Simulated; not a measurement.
Consider the ligand exchange at the Si–Te bond: `CC[Te][SiH3]` + `[OH][Hf]([Cl])([Cl])[Cl]` → `[SiH3][O][Hf]([Cl])([Cl])[Cl]` + `CC[TeH]`.

Isolated molecules relaxed with PBE0-D4/def2-TZVP; ΔE leaves out vibrations. CBS: MP2 limit from def2 TZ/QZ plus the TZ coupled-cluster correction, frozen cores. DFT in def2-TZVPP. B3LYP here is the variant with VWN-RPA as its local correlation; programs differ in this. Elements past krypton have def2 core potentials. For Hf, Te outer-core shells are correlated without core-valence functions, which leaves a few kJ/mol of doubt a bond. One conformer a species, not always the lowest.

`CC[Te][SiH3]`:

```xyz
12

C     2.078    0.440   -0.793
C     0.859    0.030    0.005
Te   -0.954    0.502   -1.083
Si   -2.466   -0.396    0.668
H     2.124   -0.081   -1.752
H     2.990    0.200   -0.239
H     2.084    1.514   -0.993
H     0.802    0.558    0.956
H     0.842   -1.043    0.193
H    -3.854   -0.204    0.176
H    -2.216   -1.843    0.905
H    -2.288    0.323    1.957
```

`[OH][Hf]([Cl])([Cl])[Cl]`:

Cartesian coordinates in Å:
```
O 1.258 0.681 -0.381
Hf -0.341 -0.184 0.104
Cl -1.154 -1.383 -1.730
Cl 0.083 -1.647 1.876
Cl -1.913 1.415 0.760
H 2.068 1.117 -0.628
```

`[SiH3][O][Hf]([Cl])([Cl])[Cl]`:

Cartesian coordinates in Å:
```
Si -1.725 -0.531 0.396
O -0.183 -0.058 0.043
Hf 1.589 0.488 -0.365
Cl 1.492 2.548 -1.459
Cl 2.782 0.679 1.633
Cl 2.560 -1.125 -1.745
H -2.096 -1.656 -0.495
H -2.638 0.617 0.177
H -1.780 -0.963 1.814
```

`CC[TeH]`:

Cartesian coordinates in Å:
```
C 0.858 -0.213 -0.775
C -0.193 -0.300 0.312
Te -1.178 1.607 0.536
H 0.419 0.052 -1.740
H 1.361 -1.176 -0.894
H 1.622 0.532 -0.537
H 0.246 -0.549 1.276
H -0.962 -1.032 0.069
H -2.174 1.079 1.752
```

| level | ΔE (kJ/mol) |
| --- | --- |
| B3LYP-D4 | -54.6 |
| MP2/def2-QZVPP | -50.0 |

(1) What does CCSD(T)/CBS give? (Estimate.)

Largest T1 diagnostic among the species: 0.014.

Answers

(1) The program gave: -50.8 kJ/mol. The listed levels differ from it by -3.8, 0.8 kJ/mol.

Leaving LDA and LC-ωPBE aside and taking each functional with its dispersion term where it has one, the values, not all of them listed here, spread over 25.4 kJ/mol, from CAM-B3LYP-D4 to PBE-D4. In def2-TZVPP, CCSD(T) changes the Hartree–Fock value by +14.6 kJ/mol (the triples alone add +3.0 kJ/mol) and MP2 changes it by +19.9 kJ/mol. At CCSD(T), def2-SVP lies −4.7 kJ/mol from the extrapolated value and def2-TZVPP −8.8 kJ/mol.

CCSD(T)/CBS has its own doubt, a few kJ/mol and more with outer-core shells, so smaller differences from it don't rank the levels.

Wall times of runs on species here (6 to 12 atoms): PBE-D4/def2-TZVPP single point (4 runs), 2.7 to 4.7 s each on 2 to 4 threads, plus one NVIDIA H100 GPU for one of the runs; CAM-B3LYP-D4/def2-TZVPP single point (4 runs), 3.6 to 8 s each on 2 to 4 threads, plus one NVIDIA H100 GPU for one of the runs; MP2/def2-QZVPP single point (4 runs), 4.8 to 42 s each on 2 to 4 threads, plus one NVIDIA H100 GPU for one of the runs; CCSD(T)/def2-TZVPP single point (4 runs), 6.5 s to 7.5 min each on 2 to 4 threads, plus one NVIDIA H100 GPU for one of the runs. They ran on AMD EPYC 7R13 or Arm Neoverse V1 (where recorded). Some hosts and some GPUs were shared, so the times are rough. The program was a development build.
